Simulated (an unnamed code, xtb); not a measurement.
One start relaxed at several levels (xtb for GFN2-xTB, else the unnamed code in def2-TZVP; the unnamed code runs restricted): GeH3(iBu) (intended: SMILES CC(C)[CH2][GeH3]), reference geometry (rough xTB geometry).

```xyz
17

Ge    -0.9682     1.5211    -1.0308
C      0.4012     1.0698     0.3195
C      0.5630    -0.4076     0.6728
C      1.2526    -1.1635    -0.4582
C     -0.7867    -1.0405     0.9916
H     -0.8147     2.9589    -1.4237
H     -0.8851     0.7236    -2.2934
H     -2.3645     1.3700    -0.5126
H      0.1501     1.6329     1.2238
H      1.3603     1.4639    -0.0282
H      1.1973    -0.4784     1.5653
H      0.6832    -1.0618    -1.3794
H      1.3332    -2.2219    -0.2218
H      2.2521    -0.7749    -0.6260
H     -1.3904    -1.1039     0.0839
H     -1.3267    -0.4422     1.7257
H     -0.6568    -2.0455     1.3916
```
Charge 0, spin multiplicity 1.

Bonds are judged by distance (1.2 times the sum of covalent radii, 1.32 for bridging hydrogen, 1.5 where pieces are held stiffly; atoms across a flat four-ring of two O, N, S or halogen bridges, and doubly bridged s-block atoms, are not joined).

| level | first stationary point | lowering from it (kcal/mol) | final structure | point group | C–C bonds (Å) | C–Ge bonds (Å) | C–H bonds (Å) | lowest mode (cm⁻¹) | rough cost (core-s, shared machine) |
|---|---|---|---|---|---|---|---|---|---|
| GFN2-xTB | minimum | 0.0 | same bonds | C1 | 1.524 to 1.528 | 1.976 | 1.088 to 1.099 | 42 | - |
| PBE | minimum | 0.0 | same bonds | Cs | 1.532 to 1.540 | 1.986 | 1.100 to 1.107 | 32 | 1000 |
| B3LYP (VWN5) | minimum | 0.0 | same bonds | Cs | ___ | ___ | ___ | 38 | 2000 |

Problem. Estimate the withheld B3LYP (VWN5) entries.

Solution. 
- B3LYP (VWN5), C–C bonds (Å): 1.531 to 1.539
- B3LYP (VWN5), C–Ge bonds (Å): 1.985
- B3LYP (VWN5), C–H bonds (Å): 1.093 to 1.098

PBE: Another start of this set ends 0.75 kcal/mol lower at this level (same bonds; that end against this one: another conformation, C–C–C–Ge torsions 63/173° against 63°; C1).
B3LYP (VWN5): Another start of this set ends 0.85 kcal/mol lower at this level (same bonds; that end against this one: another conformation, C–C–C–Ge torsions 64/172° against 63°; C1).
